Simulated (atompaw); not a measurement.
Scattering properties, PAW (atompaw) potential for O

```json
{
 "Element": "oxygen",
 "Generator": "atompaw 4.2.0.5",
 "Type": "PAW",
 "Functional": "PBE",
 "Relativity": "scalar-relativistic",
 "Frozen core": "[He]",
 "Valence charge": "6",
 "Reference configuration": "2s2 2p4",
 "Partial waves": "2s (bound); 2s channel at -1.25 Ry; 2p (bound); 2p channel at 0.1 Ry",
 "Local potential": "bessel scheme, radius 2.10 bohr",
 "Core correction": "smooth core density matched at 1.15 bohr",
 "Augmentation charge": "sinc compensation charge, radius 1.75 bohr; PAW radius 2.25 bohr; waves and projectors: bloechl"
}
```

The phase is arctan(r·u′/u) with u = r·R(r), unwrapped; energies in Ry, scanned from -4 to 5 Ry. A pole is an energy at which the radial function vanishes at the test radius. The pseudo phase is shifted by a multiple of π to meet the all-electron one at the reference energy, and phase errors are pseudo minus all-electron; the curves can meet again beyond the range given. Levels narrower than the energy grid can be missing from the lists of poles.

```csv
channel,radius (bohr),reference energy (Ry),"poles, all-electron","poles, pseudo",unbroken range about the reference energy with phases within 0.05 rad,phase error 1 Ry above the reference energy (rad)
s,2.26,-1.76,-1.52,-1.52,the whole range,+0.000
p,2.26,-0.66,-0.34,-0.34,below 2.2,+0.000
```

Phases in the p channel:

| E (Ry) | all-electron | pseudo |
| --- | --- | --- |
| -4.00 | 1.344 | 1.345 |
| -3.76 | 1.336 | 1.337 |
| -3.52 | 1.327 | 1.328 |
| -3.28 | 1.317 | 1.318 |
| -3.04 | 1.306 | 1.306 |
| -2.80 | 1.292 | 1.293 |
| -2.56 | 1.276 | 1.277 |
| -2.32 | 1.257 | 1.257 |
| -2.08 | 1.231 | 1.232 |
| -1.84 | 1.197 | 1.197 |
| -1.60 | 1.146 | 1.147 |
| -1.36 | 1.061 | 1.061 |
| -1.12 | 0.875 | 0.875 |
| -0.88 | 0.220 | 0.220 |
| -0.64 | -1.115 | -1.115 |
| -0.40 | -1.524 | -1.524 |
| -0.16 | -1.671 | -1.671 |
| 0.08 | -1.756 | -1.756 |
| 0.32 | -1.822 | -1.822 |
| 0.56 | -1.882 | -1.882 |
| 0.80 | -1.946 | -1.946 |
| 1.04 | -2.023 | -2.022 |
| 1.28 | -2.122 | -2.119 |
| 1.52 | -2.260 | -2.255 |
| 1.76 | -2.469 | -2.456 |
| 2.00 | -2.789 | -2.760 |
| 2.24 | -3.226 | -3.178 |
| 2.48 | -3.661 | -3.607 |
| 2.72 | -3.978 | -3.930 |
| 2.96 | -4.183 | -4.143 |
| 3.20 | -4.317 | -4.283 |
| 3.44 | -4.409 | -4.380 |
| 3.68 | -4.477 | -4.449 |
| 3.92 | -4.528 | -4.502 |
| 4.16 | -4.569 | -4.543 |
| 4.40 | -4.602 | -4.577 |
| 4.64 | -4.630 | -4.605 |
| 4.88 | -4.654 | -4.629 |

Time and hardware: the atompaw run behind this took 1.8 s of wall time on one thread (processor not recorded).
